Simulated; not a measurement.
Reactions of H3InOSSe, SMILES `[OH][In]([SH])[SeH]`.

Calculated with an electronic-structure code (gas phase, PBE0-D4/def2-TZVP geometries, no zero-point term in ΔE). CCSD(T)/CBS is the MP2 limit (def2-TZVPP, def2-QZVPP) plus CCSD(T) − MP2 in def2-TZVPP, frozen cores. This one scheme is used for every species. Functionals use def2-TZVPP. B3LYP here is the variant with VWN-RPA as its local correlation; programs differ in this. No spin–orbit coupling; open shells (•) take unrestricted orbitals. def2 core potentials past Kr. For Br, Ge, In, Se, Sn outer-core shells are correlated without core-valence functions, which leaves a few kJ/mol of doubt a bond. Scalar relativity is left out up to krypton. One conformer a species, not always the lowest.

```
                                                                                         reaction  B3LYP-D4 (kcal/mol)  PBE0-D4 (kcal/mol)  MP2/CBS(def2) (kcal/mol)  PBE-D4 (kcal/mol)  CCSD(T)/CBS(def2) (kcal/mol)
                        `[OH][In]([SH])[SeH]` + `[Cl][InH2]` → `[Cl][InH][SeH]` + `[OH][InH][SH]`                 -1.4                -1.5                      -1.7               -1.7                          -1.6
                               `[OH][In]([SH])[SeH]` + `C1=NC1` → `[SeH]C1=NC1` + `[OH][InH][SH]`                 28.8                28.9                      31.6               26.7                          31.6
                   `[OH][In]([SH])[SeH]` + disiloxane → `[OH][In]([SH])[O][SiH3]` + `[SiH3][SeH]`                 27.8                26.0                      26.4               24.1                          25.7
`[OH][In]([SH])[SeH]` + `[CH3][GeH]([CH3])[Cl]` → `[CH3][Ge]([CH3])([Cl])[SeH]` + `[OH][InH][SH]`                  8.5                 8.5                       9.8                7.9                           9.8
                                      `[OH][In]([SH])[SeH]` + CH₃OH → `C[O][In]([OH])[SH]` + H₂Se                 22.0                24.1                      23.1               22.1                          21.9
                                        `[OH][In]([SH])[SeH]` + HCl → `[OH][In]([SH])[Cl]` + H₂Se                 -1.4                -0.7                       0.3               -0.5                          -0.5
                                         `[OH][In]([SH])[SeH]` + PH₃ → `P[SeH]` + `[OH][InH][SH]`                 21.4                21.0                      23.5               20.1                          22.8
    `[OH][In]([SH])[SeH]` + `[Cl][SnH]([Cl])[Br]` → `[Cl][SnH]([Cl])[SeH]` + `[OH][In]([SH])[Br]`                 -1.2                -1.1                      -0.8               -1.0                          -0.9
                                               `[OH][In]([SH])[SeH]` → `[OH][In][SH]`• + `[SeH]`•                 63.2                67.5                      76.6               66.3                          72.4
                                         `[OH][In]([SH])[SeH]` + H–F → `[OH][In]([F])[SH]` + H₂Se                 11.8                14.3                      16.1               12.3                          14.1
```

Largest T1 diagnostic: 0.020, for `[OH][In][SH]`•.

Wall times of runs on species here (2 to 12 atoms): PBE-D4/def2-TZVPP single point (25 runs), 0.2 to 18 s each on 2 to 4 threads; PBE0-D4/def2-TZVPP single point (25 runs), 0.15 to 19 s each on 2 to 4 threads; CCSD(T)/def2-QZVPP single point (13 runs), 0.75 s to 1.8 min each on 2 to 4 threads, plus one NVIDIA H100 GPU for 6 of the runs; CCSD(T)/def2-TZVPP single point (25 runs), 0.25 s to 2.9 min each on 2 to 4 threads, plus one NVIDIA H100 GPU for 8 of the runs; PBE0-D4/def2-TZVP relaxation (25 runs), 0.65 s to 2.2 min each on 2 to 4 threads, plus one NVIDIA H100 GPU for 4 of the runs; PBE0-D4/def2-TZVP vibrational analysis (18 runs), 1.2 s to 2.3 min each on 2 to 4 threads, plus one NVIDIA H100 GPU for one of the runs. They ran on various AMD EPYC, Arm Neoverse and Intel Xeon processors (where recorded). Some hosts and some GPUs were shared with other jobs. The program was a development build.
